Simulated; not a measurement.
Reactions of C4H7N (`C=CC(C)=N`).

Program: an electronic-structure code. Geometries: PBE0-D4/def2-TZVP. ΔE: electronic, gas phase. CBS: MP2 limit from def2 TZ/QZ plus the TZ coupled-cluster correction, frozen cores. This one scheme is used for every species. DFT in def2-TZVPP. Triplets are unrestricted, without spin–orbit coupling. def2 core potentials past Kr. For Ge, I, Te outer-core shells are correlated without core-valence functions, which leaves a few kJ/mol of doubt a bond. Scalar relativity is left out up to krypton. One conformer a species, not always the lowest.

```tsv
reaction	r2SCAN-D4 (kJ/mol)	ωB97M-V (kJ/mol)	CCSD(T)/CBS(def2) (kJ/mol)
`C=CC(C)=N` → `CCC1=NC1`	87	86	92
`C=CC(C)=N` → `[CH2]` (triplet) + `C=CC=N`	438	462	459
`C=CC(C)=N` → `CCCC#N`	-65	-74	-75
`C=CC(C)=N` → `CC(C)C#N`	-67	-77	-78
`C=CC(C)=N` + H–F → `C=CC(=N)F` + CH₄	-28	-18	-1
`C=CC(C)=N` → `C1=NCCC1`	-44	-47	-44
`C=CC(C)=N` + `[SiH3]I` → `C=C[SiH2]I` + `CC=N`	-12	-15	-16
`C=CC(C)=N` + H₂ → `C=CC=N` + CH₄	-43	-45	-44
`C=CC(C)=N` → `C=CC(=C)N`	-3	4	4
`C=CC(C)=N` + `[GeH3][TeH]` → `C[Te][GeH3]` + `C=CC=N`	23	23	15
```

Largest T1 diagnostic: 0.013, for `C=CC(=N)F`.

Wall-clock times of runs on species here (2 to 12 atoms): PBE0-D4/def2-TZVPP single point (17 runs), 0.05 to 3.5 s each; PBE0-D4/def2-TZVP vibrational analysis (16 runs), 0.15 s to 2.4 min each. They ran on 2 to 4 threads of various AMD EPYC, Arm Neoverse and Intel Xeon processors (where recorded). Some hosts were shared, and the program was a development build.
